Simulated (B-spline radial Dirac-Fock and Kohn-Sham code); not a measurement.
## Magnetic form factor of the 4d shell of Fm⁵⁷⁺

System: the Fm⁵⁷⁺ ion, configuration [Kr] 4d7.

Input file task.json (cfg lists n, l and occupation; rrms is the nuclear radius in fm):

```json
{"items": [{
  "Z": 100,
  "q": 57,
  "cfg": [[1, 0, 2], [2, 0, 2], [2, 1, 6], [3, 0, 2], [3, 1, 6], [3, 2, 10], [4, 0, 2], [4, 1, 6], [4, 2, 7]],
  "A": 257,
  "rrms": 5.8852,
  "do": ["scatter"],
  "s": [0.0, 0.05, 0.1, 0.15, 0.2, 0.25, 0.3, 0.35, 0.4, 0.45, 0.5, 0.6, 0.7, 0.8, 0.9, 1.0, 1.1, 1.2, 1.4, 1.6, 1.8, 2.0, 2.5, 3.0, 3.5, 4.0, 5.0, 6.0],
  "pz": [0, 0.1, 0.2, 0.3, 0.4, 0.5, 0.6, 0.8, 1.0, 1.2, 1.4, 1.6, 1.8, 2.0, 2.5, 3.0, 4.0, 5.0, 7.0, 10.0, 15.0, 20.0, 30.0, 40.0, 60.0, 100.0],
  "hv_scatter": [1000, 5000, 8047.8, 10000, 17479.3, 50000, 200000, 1000000]
}]}
```

Command: `python xray_run.py task.json out`

Method: Dirac-Fock densities. Computed with an atomic code on a B-spline grid. ⟨j_K⟩ is the integral of the 4d radial density with the spherical Bessel function j_K(4πsr), s = sin θ/λ.

```
s (Å⁻¹)    ⟨j0⟩    ⟨j2⟩    ⟨j4⟩
      0  1.0000  0.0000  0.0000
   0.05  0.9984  0.0007  0.0000
    0.1  0.9935  0.0026  0.0000
   0.15  0.9854  0.0058  0.0000
    0.2  0.9742  0.0103  0.0000
   0.25  0.9600  0.0159  0.0001
    0.3  0.9428  0.0226  0.0002
   0.35  0.9229  0.0304  0.0003
    0.4  0.9003  0.0391  0.0006
   0.45  0.8754  0.0486  0.0009
    0.5  0.8482  0.0589  0.0014
    0.6  0.7880  0.0810  0.0027
    0.7  0.7217  0.1046  0.0048
    0.8  0.6511  0.1286  0.0078
    0.9  0.5783  0.1519  0.0118
      1  0.5052  0.1736  0.0169
    1.1  0.4335  0.1928  0.0231
    1.2  0.3649  0.2090  0.0303
    1.4  0.2415  0.2303  0.0475
    1.6  0.1424  0.2356  0.0668
```

Radial moments of the shell: ⟨r²⟩ = 0.08844, ⟨r⁴⟩ = 0.01143, ⟨r⁶⟩ = 0.001932 in powers of bohr.
